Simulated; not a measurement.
Input:

Input:
```yaml
crystal:
  periodic: [false, false, false]
  atoms:
    - {symbol: Ga, position_ang: [1.69086545, -0.00603999, 0.00379192]}
    - {symbol: Ga, position_ang: [-1.69086545, 0.00603999, -0.00379192]}
    - {symbol: Cl, position_ang: [0.00602372, 1.68750091, 0.00189410]}
    - {symbol: H, position_ang: [2.29560098, -0.00980256, 1.43274245]}
    - {symbol: H, position_ang: [2.30201533, -0.00662072, -1.42243188]}
    - {symbol: Cl, position_ang: [-0.00602372, -1.68750091, -0.00189410]}
    - {symbol: H, position_ang: [-2.30201533, 0.00662072, 1.42243188]}
    - {symbol: H, position_ang: [-2.29560098, 0.00980256, -1.43274245]}
basis:
  gaussian:
    orbitals: STO-3G
hamiltonian:
  xc: {name: PBE0}
```

Predict the final energy.

-4716.64035 Eh (PBE0/STO-3G). The basis has 58 functions.
